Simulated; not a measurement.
`BCB` + `O=C[SeH]` → `B[Se]C=O` + `BC` at 500 K and 1 bar (ligand exchange at a B–C bond).

Program: an electronic-structure code. Geometries: PBE0-D4/def2-TZVP. ΔE: electronic, gas phase. CCSD(T)/CBS adds triple-zeta CCSD(T) − MP2 to the extrapolated MP2 energy (def2 sets, frozen cores). This one scheme is used for every species. For Se outer-core shells are correlated without core-valence functions, which leaves a few kJ/mol of doubt a bond. Scalar relativity is left out up to krypton. Each species was taken in one conformer, which may not be the lowest.

| species | CCSD(T)/CBS energy (Eh) | H − E (kJ/mol) | S (J/(mol·K)) |
| --- | --- | --- | --- |
| `BCB` | -91.21084 | 211.3 | 329.6 |
| `O=C[SeH]` | -2515.10866 | 94.8 | 311.2 |
| `B[Se]C=O` | -2540.51661 | 139.8 | 355.9 |
| `BC` | -65.83255 | 172.2 | 281.8 |

H − E and S are ideal-gas, rigid-rotor, harmonic terms from PBE0-D4/def2-TZVP, for one conformer and one mirror image of each species. 1 Eh = 2625.50 kJ/mol, R = 8.31446 J/(mol·K).

Task: By hand: ΔE, ΔH, ΔS and ΔG.

Result: ΔE = (-2540.51661) + (-65.83255) − (-91.21084) − (-2515.10866) = -0.02966 Eh = -77.9 kJ/mol. Δ(H − E) = 139.8 + 172.2 − 211.3 − 94.8 = 5.9, so ΔH = -72.0 kJ/mol. ΔS = 355.9 + 281.8 − 329.6 − 311.2 = -3.1 J/(mol·K). ΔG = -72.0 − 500 × (-3.1)/1000 = -70.5 kJ/mol.

Task: By hand: the equilibrium constant, and the temperature at which ΔG would vanish if ΔH and ΔS stayed fixed.

Result: log₁₀ K = −ΔG/(RT ln 10) = 7.4. ΔG = 0 at ΔH/ΔS = 23226 K, far beyond where these terms or the molecules hold.

The number of gas molecules stays the same, so ΔS is small and ΔH decides. A doubt of 5 kJ/mol in ΔE shifts log₁₀ K by 0.5 here. Other conformers and mirror images would add mixing entropy, several J/(mol·K) or more a flexible species. These are equilibria of isolated gas molecules and say nothing of rates. Largest T1 diagnostic: 0.016 (customary marks: 0.02 for closed shells, 0.045 for open ones).

Wall-clock times of runs on species here (5 to 9 atoms): PBE0-D4/def2-TZVP relaxation (4 runs), 12 to 52 s each; PBE0-D4/def2-TZVP vibrational analysis (4 runs), 38 s to 2.1 min each. They ran on 2 threads of Arm Neoverse N1 or Arm Neoverse V1 (where recorded). Some hosts were shared with other jobs. The program was a development build.
